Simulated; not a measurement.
At XI, configuration [Xe] 4f14 5d7.

Method: Dirac Kohn-Sham, PBE, spin-unpolarised, spherical densities, finite nucleus; open shells fill j = l - 1/2 first; Fermi nuclear charge, rms radius 5.5391 fm; computed with a radial shooting solver on a logarithmic mesh with Libxc functionals.

Energy parts (eV):
total: -622913.46
kinetic: 734492.76
electron-nucleus: -1572290.24
Hartree: 226040.99
exchange-correlation: -11156.97

Orbitals (lengths in bohr, moments of r in powers of bohr; <r^-3> diverges for s and p1/2):
| orbital | occ. | eigenvalue (eV) | <r^4> | <r^-3> | <r> | small-component weight |
|---|---|---|---|---|---|---|
| 1s1/2 | 2 | -95831.59 | 2.957e-07 | - | 0.01529 | 1.06e-01 |
| 2s1/2 | 2 | -17488.83 | 0.00004169 | - | 0.06359 | 2.46e-02 |
| 2p1/2 | 2 | -16833.67 | 0.00002434 | - | 0.05196 | 2.48e-02 |
| 2p3/2 | 4 | -14233.84 | 0.00004101 | 26570 | 0.06126 | 2.15e-02 |
| 3s1/2 | 2 | -4385.731 | 0.001495 | - | 0.1653 | 8.34e-03 |
| 3p1/2 | 2 | -4086.927 | 0.001286 | - | 0.1559 | 8.30e-03 |
| 3p3/2 | 4 | -3500.725 | 0.001885 | 6372 | 0.1728 | 7.36e-03 |
| 3d3/2 | 4 | -3011.090 | 0.001221 | 1124 | 0.1497 | 7.25e-03 |
| 3d5/2 | 6 | -2887.781 | 0.001367 | 901.9 | 0.1548 | 7.00e-03 |
| 4s1/2 | 2 | -1152.311 | 0.03188 | - | 0.3630 | 2.92e-03 |
| 4p1/2 | 2 | -1020.757 | 0.03319 | - | 0.3630 | 2.83e-03 |
| 4p3/2 | 4 | -874.1604 | 0.04750 | 1604 | 0.3979 | 2.47e-03 |
| 4d3/2 | 4 | -660.1029 | 0.05291 | 259.7 | 0.3994 | 2.26e-03 |
| 4d5/2 | 6 | -632.7214 | 0.05868 | 203.4 | 0.4103 | 2.17e-03 |
| 4f5/2 | 6 | -353.6893 | 0.07611 | 46.85 | 0.4129 | 1.82e-03 |
| 4f7/2 | 8 | -347.1441 | 0.08023 | 44.25 | 0.4187 | 1.79e-03 |
| 5s1/2 | 2 | -337.3537 | 0.6424 | - | 0.7783 | 8.64e-04 |
| 5p1/2 | 2 | -289.3878 | 0.7988 | - | 0.8171 | 7.83e-04 |
| 5p3/2 | 4 | -257.7532 | 1.125 | 346.9 | 0.8916 | 6.76e-04 |
| 5d3/2 | 4 | -186.6425 | 1.957 | 45.79 | 1.011 | 5.25e-04 |
| 5d5/2 | 3 | -181.8672 | 2.145 | 35.84 | 1.035 | 5.04e-04 |
| 6s1/2 | 0 | -142.0082 | 9.761 | - | 1.558 | 2.80e-04 |
| 6p1/2 | 0 | -125.4163 | 12.95 | - | 1.669 | 2.50e-04 |
| 6p3/2 | 0 | -116.8834 | 16.79 | 96.25 | 1.784 | 2.26e-04 |
| 5f5/2 | 0 | -107.9868 | 7.380 | 4.972 | 1.388 | 2.84e-04 |
| 5f7/2 | 0 | -107.3121 | 7.613 | 4.736 | 1.401 | 2.80e-04 |

The highest occupied level is 5d5/2 at -181.87 eV. The density falls to 0.001 e/bohr^3 at r = 2.34 bohr. For comparison, the ionisation energy in NIST's Atomic Spectra Database is 192 eV (theoretical). In exact Kohn-Sham theory the highest level is minus the ionisation energy, but local and semilocal functionals leave it too shallow, through self-interaction and a potential that decays too fast; potentials with the right tail come closer.

Beside tabulated values, note that spin-unpolarised runs miss the spin-polarisation part of the exchange energy of open shells.

Cost: the calculation behind this needed 0.23 s of wall time on one thread (processor not recorded).
